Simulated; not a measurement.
System: CH$_{4}$N, charge 0, doublet.
wB97X-D3(BJ)/def2-SVP geometry:
```
N
C 1 1.2749
H 1 1.0251 2 111.74
H 2 1.1004 1 119.09 3 178.81
H 2 1.1039 4 116.74 1 179.12
H 1 1.7882 3 100.27 2 129.28
```
Charge 0, spin multiplicity 2.

Hartree-Fock and CCSD(T) correlation energies in hartree. Radicals and triplets start from unrestricted determinants; spin-orbit coupling is neglected. Cores are frozen in correlated methods. No relativity. The UHF reference of CH4N (saddle point or complex, doublet) is spin-contaminated (<S^2> up to 0.16 over the pure value in the sets run).

```json
[
 {"basis": "cc-pVTZ", "X": "3", "E(HF)": "-94.55414", "E(corr, CCSD(T))": "-0.41211"},
 {"basis": "cc-pVQZ", "X": "4", "E(HF)": "-94.56116", "E(corr, CCSD(T))": "-0.43415"},
 {"basis": "cc-pV5Z", "X": "5", "E(HF)": "-94.56293", "E(corr, CCSD(T))": "withheld"}
]
```

Task: Fit E(corr) = E∞ + A/X³ to X = 3 and 4, predict X = 5, and compare with the run.

Result: A = (-0.41211 - (-0.43415))/(1/27 - 1/64) = 1.0293; E∞ = -0.43415 - A/64 = -0.45023; at X = 5, E∞ + A/125 = -0.44200. The run gave -0.44144, 0.56 mEh above the prediction. The same form on X = 4 and 5 gives E∞ = -0.44909, 1.14 mEh above the first estimate.
